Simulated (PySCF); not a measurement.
The aim was a calculation of tellurium atom (Te), triplet (core potentials on Te) with M062X/def2-SV(P) (PySCF).

The PySCF input:
```python
from pyscf import gto, scf, dft

mol = gto.Mole()
mol.atom = '''
    Te    0.000000    0.000000    0.000000
'''
mol.basis = 'def2-sv(p)'
mol.ecp = {'Te': 'def2-sv(p)'}
mol.charge = 0
mol.spin = 2
mol.verbose = 3
mol.build()

mf = dft.UKS(mol)
mf.xc = 'm062x'
mf.max_cycle = 2
mf.kernel()
```

What the program printed (banner, timings and long lists left out):

```
SCF not converged.
SCF energy = -267.809631565702 after 2 cycles  <S^2> = 2.0110663  2S+1 = 3.0073685
```

Question: Why isn't this the intended calculation, and what should change?

Answer: max_cycle is too small for the SCF. The run doesn't converge: `SCF not converged.`. Mend: leave the default of 50.
```diff
 mf.xc = 'm062x'
-mf.max_cycle = 2
 mf.kernel()
```
The mended run converges to -267.91251 Eh.
